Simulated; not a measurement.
C₂₂⁺. Charge 1, multiplicity 2. Geometry r2SCAN-D4/def2-SVP, basis def2-TZVP.

```xyz
22

C    -3.598    0.427   -1.632
C    -0.895    0.142    0.357
C    -2.360    2.202    0.015
C     1.621   -0.325    0.857
C    -3.104    1.301   -0.769
C     1.704    2.045    1.536
C    -1.605    3.257    0.497
C    -1.726   -2.585   -2.174
C     0.280   -0.188    0.602
C     0.750    2.836    1.376
C    -3.451   -0.702   -2.250
C     4.192   -0.642    1.345
C     0.516   -2.881   -0.975
C     1.436   -2.458   -0.240
C     3.627   -1.686    0.807
C    -0.449    3.288    0.996
C    -2.731   -1.762   -2.332
C     2.384    0.830    1.416
C    -0.626   -2.927   -1.643
C     2.268   -1.590    0.481
C    -1.969    0.878    0.071
C     3.736    0.538    1.656
```

```csv
run,HOMO (eV),LUMO (eV)
A,-9.91,-8.39
B,-9.52,-8.64
C,-10.26,-8.05
D,-9.62,-8.60
```

HSE06 is defined as in plane-wave codes, on full-range PBE exchange. Single mean-field runs in def2-TZVP are fitted with def2-universal-jkfit. The structure comes from a short search, and lower isomers may exist.

HOMO and LUMO are taken over both spins.

Task: The runs used HSE06, PBE, PBE0, r2SCAN. Estimate which is which.

Result: A HSE06 (range-separated); B PBE (0 % exact exchange); C PBE0 (25 % exact exchange); D r2SCAN (0 % exact exchange). Exact exchange lowers occupied and raises empty levels; among semilocal functionals meta-GGAs tend to open the gap a little, and such runs are hard to tell apart. The gap grows from 0.88 eV (PBE) to 2.21 eV (PBE0). At HSE06-D4/def2-TZVP, PBE-D4/def2-TZVP, PBE0-D4/def2-TZVP, r2SCAN-D4/def2-TZVP the charge 1 doublet is spin-contaminated (final ⟨S²⟩ up to 1.02, 0.75 for a pure state).

Timing: 4 timed runs behind this (inputs of 22 atoms) took 7 to 11 s of wall time each, on one NVIDIA H100 GPU, with 2 threads of AMD EPYC 7R13. Among them: PBE-D4/def2-TZVP single point, 7 s; PBE0-D4/def2-TZVP single point, 8.6 s; r2SCAN-D4/def2-TZVP single point, 11 s. Launch command: `dft run in.yaml --threads 2 --pin off --events-out ev --progress --plain --max-ram 22528MiB --backend cuda --devices 0, --max-vram 18GiB`. Each time covers all that its run computed. The hosts and some GPUs were shared with other jobs. The program was a development build.
